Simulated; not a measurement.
Results of a calculation; reference values are marked as such.
Effect of the nuclear size on neutral flerovium, [Rn] 5f14 6d10 7s2 7p2. Level of theory: Dirac Kohn-Sham, exchange-only LDA, spin-unpolarised, spherical densities, finite nucleus; open shells fill j = l - 1/2 first; Fermi nuclear charge, rms radius 6.1 fm (a radial shooting solver on a logarithmic mesh with Libxc functionals). The rms radius is varied about that value; shifts are against it.

rms radius (fm)  total energy shift (eV)  density at nucleus (e/bohr^3)  1s1/2 shift (meV)  2s1/2 shift (meV)  5p1/2 shift (meV)  6s1/2 shift (meV)  6p1/2 shift (meV)  7s1/2 shift (meV)  7p1/2 shift (meV)
5.2125                              -911                      4.868e+07            -320000             -70100               -281               -366              -51.5              -41.7               1.09
5.6702                              -444                      4.486e+07            -156000             -34100               -137               -178              -25.1              -20.3              0.529
6.1036                                 0                      4.175e+07              0.000              0.000              0.000              0.000              0.000              0.000              0.000
6.6468                               558                      3.842e+07             196000              42800                173                223               31.8               25.4             -0.659
7.4647                              1400                      3.431e+07             493000             107000                435                559               80.1               63.6              -1.64

Slopes of the eigenvalues against <r^2> in GHz/fm^2, as finite differences over the two radii next to the reference (eigenvalue slopes, not the field-shift constants of lines): 1s1/2 7080000, 2s1/2 1550000, 5p1/2 6230, 6s1/2 8060, 6p1/2 1140, 7s1/2 918, 7p1/2 -23.9.

Timing: 5 timed runs behind this needed 0.3 to 0.31 s of wall time each (median 0.31 s), on one thread (processor not recorded).
